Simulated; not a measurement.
Values are calculated unless marked as measured or tabulated.
Species: U. Configuration: [Hg] 5f3 6p5.5 6d1.5 7s2 (fractional occupations, a model configuration).

Code: a radial shooting solver on a logarithmic mesh with Libxc functionals. Model: scalar-relativistic Kohn-Sham, LDA (Slater exchange, Perdew-Wang correlation), spin-polarised, spherical densities, finite nucleus; open shells are filled with parallel spins first (spin-orbit coupling, left out, can overturn this in heavy ions); Fermi nuclear charge, rms radius 5.8571 fm.

Energy parts (eV):
part                       energy
total                  -760482.03
kinetic                 892798.44
electron-nucleus      -1924000.20
Hartree                 283178.98
exchange-correlation    -12459.25

Orbitals (lengths in bohr, moments of r in powers of bohr; r(90%) holds 90 % of the orbital's charge):
| orbital | occ. | eigenvalue (eV) | r(90%) |
|---|---|---|---|
| 1s up | 1 | -115835.3 | 0.0253 |
| 1s down | 1 | -115835.3 | 0.0253 |
| 2s up | 1 | -21663.64 | 0.0896 |
| 2s down | 1 | -21663.59 | 0.0896 |
| 2p up | 3 | -18020.59 | 0.0874 |
| 2p down | 3 | -18020.54 | 0.0874 |
| 3s up | 1 | -5470.715 | 0.217 |
| 3s down | 1 | -5470.440 | 0.217 |
| 3p up | 3 | -4458.800 | 0.228 |
| 3p down | 3 | -4458.517 | 0.228 |
| 3d up | 5 | -3575.822 | 0.214 |
| 3d down | 5 | -3575.586 | 0.214 |
| 4s up | 1 | -1393.932 | 0.458 |
| 4s down | 1 | -1393.704 | 0.458 |
| 4p up | 3 | -1063.079 | 0.498 |
| 4p down | 3 | -1062.863 | 0.498 |
| 4d up | 5 | -728.8160 | 0.530 |
| 4d down | 5 | -728.5807 | 0.530 |
| 4f up | 7 | -374.2769 | 0.550 |
| 4f down | 7 | -373.9616 | 0.550 |
| 5s up | 1 | -311.3207 | 0.942 |
| 5s down | 1 | -310.3245 | 0.941 |
| 5p up | 3 | -208.7792 | 1.07 |
| 5p down | 3 | -207.5183 | 1.07 |
| 5d up | 5 | -100.7457 | 1.29 |
| 5d down | 5 | -99.1665 | 1.28 |
| 6s up | 1 | -49.7744 | 2.08 |
| 6s down | 1 | -47.6739 | 2.08 |
| 6p up | 3 | -24.9378 | 2.60 |
| 6p down | 2.5 | -22.9689 | 2.63 |
| 5f up | 3 | -5.1908 | 2.38 |
| 7s up | 1 | -4.8672 | 5.68 |
| 7s down | 1 | -4.1109 | 6.02 |
| 6d up | 1.5 | -3.3000 | 4.76 |
| 5f down | 0 | -3.2618 | 2.44 |
| 6d down | 0 | -2.1029 | 5.38 |

The highest occupied level is 6d up at -3.300 eV. The spin density at the nucleus is -0.05 e/bohr^3 (1s -0.60, 2s -1.13, 3s -4.51, 4s 3.73, 5s -23.05, 6s 2.38, 7s 23.13). Summed over all electrons, <r^2> = 104.4 bohr^2, which gives a Langevin (diamagnetic) susceptibility term of -82.7 x 10^-6 cm^3/mol. The density falls to 0.001 e/bohr^3 at r = 5.35 bohr.

The run behind this needed 0.32 s of wall time on one thread of Arm Neoverse V2. The host was shared with other jobs, which can slow a run.
